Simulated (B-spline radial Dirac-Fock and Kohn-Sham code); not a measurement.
## Anomalous scattering factors of Mt, 4.5109 keV to 67.75 keV

These are calculated numbers from a radial finite-basis atomic code; the model is the dispersion relation over Dirac-Hartree-Slater subshell photoionisation cross sections, with the Kissel-Pratt high-energy constant (isolated atom, no bound-bound lines or fine structure). The forward scattering factor is f₀ + f′ + i f″.

Input of the calculation (task.json; shells as n, l, electrons):

```json
{"items": [{
  "Z": 109,
  "q": 0,
  "cfg": [[1, 0, 2], [2, 0, 2], [2, 1, 6], [3, 0, 2], [3, 1, 6], [3, 2, 10], [4, 0, 2], [4, 1, 6], [4, 2, 10], [4, 3, 14], [5, 0, 2], [5, 1, 6], [5, 2, 10], [5, 3, 14], [6, 0, 2], [6, 1, 6], [6, 2, 7], [7, 0, 2]],
  "A": 277,
  "rrms": 6.0196,
  "do": "dispersion",
  "hv": [556.6, 593.3, 1000.0, 1253.6, 1437.0, 1486.9, 1800.0, 1866.0, 2000.0, 2178.0, 2455.0, 2579.0, 2781.0, 2984.4, 4000.0, 4392.0, 4510.9, 5407.0, 5414.7, 5736.0, 5791.0, 6000.0, 6301.0, 6403.9, 6930.3, 7758.0, 8047.8, 8091.0, 8723.0, 9251.7, 12000.0, 14740.0, 15000.0, 15440.0, 17479.3, 19820.0, 22162.9, 24209.8, 27660.0, 28640.0, 30000.0, 40000.0, 48700.0, 67750.0]
}]}
```

Command: `python xray2_run.py task.json out`

Edges near this range: L1 35872.0 eV, L2 34962.1 eV, L3 25584.4 eV, M1 9565.0 eV, M2 9111.4 eV, M3 6853.1 eV, M4 6126.5 eV, M5 5725.9 eV.

| hν (eV) | λ (Å) | f′ (e) | f″ (e) |
| --- | --- | --- | --- |
| 4510.9 | 2.749 | -19.237 | 15.497 |
| 5407 | 2.293 | -24.726 | 12.159 |
| 5414.7 | 2.290 | -24.828 | 12.135 |
| 5736 | 2.162 | -41.289 | 13.987 |
| 5791 | 2.141 | -33.974 | 23.311 |
| 6000 | 2.066 | -28.265 | 22.522 |
| 6301 | 1.968 | -24.346 | 29.169 |
| 6403.9 | 1.936 | -22.215 | 28.452 |
| 6930.3 | 1.789 | -18.448 | 29.299 |
| 7758 | 1.598 | -11.080 | 24.613 |
| 8047.8 | 1.541 | -9.998 | 23.227 |
| 8091 | 1.532 | -9.865 | 23.031 |
| 8723 | 1.421 | -8.604 | 20.423 |
| 9251.7 | 1.340 | -8.282 | 19.643 |
| 12000 | 1.033 | -5.041 | 13.875 |
| 14740 | 0.8411 | -4.686 | 10.218 |
| 15000 | 0.8266 | -4.694 | 9.955 |
| 15440 | 0.8030 | -4.719 | 9.534 |
| 17479.3 | 0.7093 | -4.970 | 7.907 |
| 19820 | 0.6256 | -5.492 | 6.523 |
| 22162.9 | 0.5594 | -6.337 | 5.486 |
| 24209.8 | 0.5121 | -7.801 | 4.780 |
| 27660 | 0.4482 | -6.680 | 8.651 |
| 28640 | 0.4329 | -6.111 | 8.162 |
| 30000 | 0.4133 | -5.716 | 7.552 |
| 40000 | 0.3100 | -3.805 | 8.090 |
| 48700 | 0.2546 | ? | ? |
| 67750 | 0.1830 | -1.901 | 3.640 |

Q: What are f′ and f″ at 48700 eV?

A: f′ = -2.391 and f″ = 6.040 electrons. By the optical theorem f″ corresponds to a photoabsorption cross section 2 rₑ λ f″ = 8670 b.
